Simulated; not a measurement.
System: BaF, charge 1, multiplicity 1. SMILES: [F][Ba+]
Geometry: optimised at B3LYP-D3(BJ)/def2-TZVP.

Property: vertical electron affinity (to the doublet state of charge +0; a negative value means that the extra electron is unbound and the number depends on the basis; each state is the SCF solution reached for its spin), in eV. Correlated levels leave the core frozen; radicals and triplets are spin-unrestricted; no spin-orbit term is included. Frozen are the shells of the preceding noble gas and the d and f shells that filled before the atom's block. The outer core of K, Ca and their heavier congeners is not correlated, a term that matters for these elements. Past Kr the def2 sets carry scalar-relativistic core potentials. Anions need diffuse functions: plain sets have none, and the def2-D sets add few, on some elements no p functions. CBS(X,Y): correlation extrapolated as X^-3; Hartree-Fock from the larger set. The bracket is a focal-point correction in the basis named.

| level | program | vertical electron affinity (eV) |
|---|---|---|
| HF/def2-TZVPPD | unnamed code | 4.32 |
| PBE0/def2-TZVPD | unnamed code | ? |
| CAM-B3LYP/def2-TZVPD | unnamed code | ? |
| wB97X-V/def2-TZVPD | unnamed code | ? |
| wB97X/def2-TZVPD | unnamed code | ? |
| B2PLYP/def2-TZVPD | unnamed code | 4.59 |
| MP2/def2-QZVPPD | unnamed code | 4.34 |
| MP2/CBS(def2-TZVPPD,def2-QZVPPD) | unnamed code | 4.34 |
| RI-MP2/def2-TZVPPD | unnamed code | 4.32 |
| RI-MP2/def2-QZVPPD | unnamed code | 4.34 |
| SCS-MP2/def2-QZVPPD | unnamed code | 4.33 |
| CCSD(T)/def2-QZVPPD | unnamed code | 4.37 |
| RI-MP2/CBS(def2-TZVPPD,def2-QZVPPD)+[CCSD(T)-MP2]/def2-SVPD | unnamed code | 4.37 |
| CCSD(T)/CBS(def2-TZVPPD,def2-QZVPPD) | unnamed code | 4.38 |

Question: What belongs in the gaps?

Answer: 
- PBE0/def2-TZVPD, vertical electron affinity (eV): 4.73
- CAM-B3LYP/def2-TZVPD, vertical electron affinity (eV): 4.78
- wB97X-V/def2-TZVPD, vertical electron affinity (eV): 4.53
- wB97X/def2-TZVPD, vertical electron affinity (eV): 4.41
